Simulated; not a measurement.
Saddle point of CH3F4Ge, doublet (CF₄ ([F][C]([F])([F])[F]) + GeH₃ → CF₃ ([F][C]([F])[F]) + GeH₃F ([F][GeH3]); bonds formed: F1–Ge6; bonds broken: F1–C2), PBE0-D4/def2-TZVP structure:

```
atom    x (Å)    y (Å)    z (Å)
  F1  -0.0148   0.0405  -0.1822
  C2  -0.1503   0.4108  -1.8488
  F3  -0.7082  -0.6155  -2.4318
  F4  -0.8916   1.4804  -1.9513
  F5   1.0564   0.6200  -2.3008
 Ge6   0.1511  -0.4128   1.8581
  H7   0.3669   0.9196   2.5881
  H8   1.3549  -1.3534   2.0027
  H9  -1.1644  -1.0896   2.2660
```

Energies are electronic, without zero-point energy. Barriers and step energies count from the start structure reached by relaxing down the imaginary mode; all methods use the PBE0-D4 structures, on which another method's saddle can fall below an end. Computed with an electronic-structure code (basis: def2-TZVPP, with def2-QZVPP for the basis limit); correlated methods freeze the cores; orbitals are unrestricted. Filled d shells of the heavier atoms are correlated. The def2 sets are not built for correlating such inner shells, so the correlated values are less sure here. B3LYP uses VWN-RPA correlation. Extrapolation: Hartree–Fock as exp(−7.88 √X), correlation as X^−2.97.

| method | barrier (eV) | step energy (eV) |
| --- | --- | --- |
| SPW92 | ? | 0.374 |
| PBE-D4 | 1.119 | 0.097 |
| BLYP-D4 | 1.001 | -0.076 |
| r2SCAN-D4 | ? | 0.082 |
| B97M-V | 1.443 | 0.107 |
| PBE0-D4 | 1.583 | 0.162 |
| B3LYP-D4 | ? | 0.006 |
| r2SCAN0-D4 | 1.725 | 0.125 |
| BHLYP-D4 | 1.879 | 0.038 |
| CAM-B3LYP-D4 | 1.619 | 0.042 |
| wB97X-V | 1.750 | 0.064 |
| wB97M-V | 1.742 | 0.224 |
| B2PLYP | 1.612 | -0.006 |
| PBE-QIDH | 1.961 | 0.147 |
| RPA on PBE | 1.710 | 0.101 |
| HF | 2.716 | -0.073 |
| MP2 | 2.092 | 0.111 |
| CCSD | 2.069 | 0.123 |
| CCSD(T) | 1.925 | 0.135 |

Task: Fill in the withheld barriers. (To be estimated.)

Result: The calculation gives: B3LYP-D4 1.384; r2SCAN-D4 1.381; SPW92 1.080 eV. Each is the energy of the saddle less that of the start structure, by the same method.

For comparison, the barrier by CCSD(T) at an estimated basis limit (MP2 extrapolated from triple and quadruple zeta, plus CCSD(T) − MP2 in triple zeta) is 1.840 eV.

The T1 diagnostic stays at or below 0.020. ⟨S²⟩ of the unrestricted Hartree–Fock references: 0.75 to 0.84 (a pure state has 0.75). The unrestricted reference is spin-contaminated, which hurts MP2 most.

Radical steps of this kind take place in plasma deposition and etching.

Labels in which every atom is bracketed show which atoms are joined, not bond orders.

For scale, one of the runs: CCSD(T)/def2-TZVPP, 245 basis functions (an equivalent command: `dft run in.yaml --threads 3 --backend cuda`). Time: 36 s of wall clock on 3 CPU threads and a share of one NVIDIA H100; the host was shared. Peak host memory: 1.6 GiB.
